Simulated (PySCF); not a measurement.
Members of one series of related molecules.

All values: PBE0/def2-SVPD (PySCF) at PBE0-D3(BJ)/def2-SVP geometries, gas phase, one conformer each. Core orbitals are frozen in the response; Δα² is half the sum of the squared differences of the principal polarisabilities.

(1) Rank by vertical ionisation energy (ΔSCF), highest first.
A. `[SiH3]C(C)C`
B. `CN[SiH3]`
C. `[SiH3]O[Si](C)(C)C`
D. `O=C([SiH3])C(F)(F)F`
E. `C=C(C)[SiH3]`
F. `C/N=C/[SiH3]`

(2) Rank by dipole moment, highest first.
A. `[SiH3]C1=CC=CC=N1`
B. `[CH3:1][N:2]([CH3:3])[C:4](=[O:5])[SiH3:6]` with C1–N2–C4–O5 179°
C. `C/N=C/[SiH3]`
D. `[CH3:1][O:2][C:3](=[O:4])[SiH3:5]` with C1–O2–C3–O4 0°
E. `C[Si](C)(C)O[SiH3]`
F. `CC(C)[SiH3]`

(3) Rank by polarisability anisotropy Δα, highest first.
A. `[SiH3]c1ccccn1`
B. `[CH3:1][CH:2]([CH3:3])[O:4][SiH3:5]` with C1–C2–O4–Si5 112°
C. `NC(=O)[SiH3]`
D. `CN[SiH3]`
E. `[CH3:1][O:2][C:3](=[O:4])[SiH3:5]` with C1–O2–C3–O4 0°
F. `[CH3:1][N:2]([CH3:3])[C:4](=[O:5])[SiH3:6]` with C1–N2–C4–O5 179°

## Answers

(1) D (10.26 eV), A (10.12 eV), C (9.83 eV), E (9.61 eV), F (9.29 eV), B (8.91 eV).

(2) B (3.72 D), A (2.53 D), D (1.79 D), C (1.53 D), E (1.09 D), F (0.87 D).

(3) A (7.64 Å³), F (4.33 Å³), E (3.22 Å³), C (2.69 Å³), B (1.99 Å³), D (1.67 Å³).

All values together:

```json
{"SMILES": "COC(=O)[SiH3]", "formula": "C2H6O2Si", "μ (D)": "1.79", "HOMO (eV)": "-7.92", "LUMO (eV)": "-0.75", "α (Å³)": "9.13", "Δα (Å³)": "3.22", "electrons": "48", "α per electron (Å³)": "0.190", "ΔSCF removal energy (eV)": "10.05"}
{"SMILES": "C[Si](C)(C)O[SiH3]", "formula": "C3H12OSi2", "μ (D)": "1.09", "HOMO (eV)": "-8.10", "LUMO (eV)": "0.17", "α (Å³)": "13.66", "Δα (Å³)": "1.18", "electrons": "66", "α per electron (Å³)": "0.207", "ΔSCF removal energy (eV)": "9.83"}
{"SMILES": "CN(C)C(=O)[SiH3]", "formula": "C3H9NOSi", "μ (D)": "3.72", "HOMO (eV)": "-7.07", "LUMO (eV)": "-0.27", "α (Å³)": "11.80", "Δα (Å³)": "4.33", "electrons": "56", "α per electron (Å³)": "0.211", "ΔSCF removal energy (eV)": "8.98"}
{"SMILES": "CN[SiH3]", "formula": "CH7NSi", "μ (D)": "1.17", "HOMO (eV)": "-6.77", "LUMO (eV)": "0.35", "α (Å³)": "7.54", "Δα (Å³)": "1.67", "electrons": "34", "α per electron (Å³)": "0.222", "ΔSCF removal energy (eV)": "8.91"}
{"SMILES": "O=C([SiH3])C(F)(F)F", "formula": "C2H3F3OSi", "μ (D)": "2.27", "HOMO (eV)": "-8.09", "LUMO (eV)": "-2.48", "α (Å³)": "8.58", "Δα (Å³)": "2.17", "electrons": "64", "α per electron (Å³)": "0.134", "ΔSCF removal energy (eV)": "10.26"}
{"SMILES": "CC(=O)N[SiH3]", "formula": "C2H7NOSi", "μ (D)": "3.56", "HOMO (eV)": "-7.75", "LUMO (eV)": "0.11", "α (Å³)": "9.45", "Δα (Å³)": "3.16", "electrons": "48", "α per electron (Å³)": "0.197", "ΔSCF removal energy (eV)": "9.85"}
{"SMILES": "NC(=O)[SiH3]", "formula": "CH5NOSi", "μ (D)": "3.65", "HOMO (eV)": "-7.23", "LUMO (eV)": "-0.44", "α (Å³)": "8.10", "Δα (Å³)": "2.69", "electrons": "40", "α per electron (Å³)": "0.203", "ΔSCF removal energy (eV)": "9.37"}
{"SMILES": "C=C(C)[SiH3]", "formula": "C3H8Si", "μ (D)": "0.77", "HOMO (eV)": "-7.59", "LUMO (eV)": "-0.27", "α (Å³)": "9.95", "Δα (Å³)": "3.31", "electrons": "40", "α per electron (Å³)": "0.249", "ΔSCF removal energy (eV)": "9.61"}
{"SMILES": "CC(C)[SiH3]", "formula": "C3H10Si", "μ (D)": "0.87", "HOMO (eV)": "-8.13", "LUMO (eV)": "0.46", "α (Å³)": "10.01", "Δα (Å³)": "1.84", "electrons": "42", "α per electron (Å³)": "0.238", "ΔSCF removal energy (eV)": "10.12"}
{"SMILES": "CC(C)O[SiH3]", "formula": "C3H10OSi", "μ (D)": "1.14", "HOMO (eV)": "-8.00", "LUMO (eV)": "0.26", "α (Å³)": "10.35", "Δα (Å³)": "1.99", "electrons": "50", "α per electron (Å³)": "0.207", "ΔSCF removal energy (eV)": "9.95"}
{"SMILES": "C/N=C/[SiH3]", "formula": "C2H7NSi", "μ (D)": "1.53", "HOMO (eV)": "-7.21", "LUMO (eV)": "-1.05", "α (Å³)": "9.59", "Δα (Å³)": "4.59", "electrons": "40", "α per electron (Å³)": "0.240", "ΔSCF removal energy (eV)": "9.29"}
{"SMILES": "[SiH3]c1ccccn1", "formula": "C5H7NSi", "μ (D)": "2.53", "HOMO (eV)": "-7.32", "LUMO (eV)": "-1.22", "α (Å³)": "13.60", "Δα (Å³)": "7.64", "electrons": "58", "α per electron (Å³)": "0.235", "ΔSCF removal energy (eV)": "9.19"}
```

Conformers: `[CH3:1][O:2][C:3](=[O:4])[SiH3:5]` with C1–O2–C3–O4 0°; `[CH3:1][N:2]([CH3:3])[C:4](=[O:5])[SiH3:6]` with C1–N2–C4–O5 179°; `[CH3:1][C:2](=[O:3])[NH:4][SiH3:5]` with C1–C2–N4–Si5 -179°; `[CH3:1][CH:2]([CH3:3])[O:4][SiH3:5]` with C1–C2–O4–Si5 112°.

Question: By how much does the ΔSCF value exceed −ε(HOMO) over the species that have both?

Answer: By 1.74 to 2.18 eV, 2.02 eV on average, over 12 species.

Timing: 12 timed runs behind this (TDDFT PBE0/def2-SVPD; inputs of 9 to 18 atoms) took 18 s to 4.2 min of wall time each (median 60 s), on one thread of various Arm Neoverse processors (where recorded). Some hosts were shared, so the times are rough.
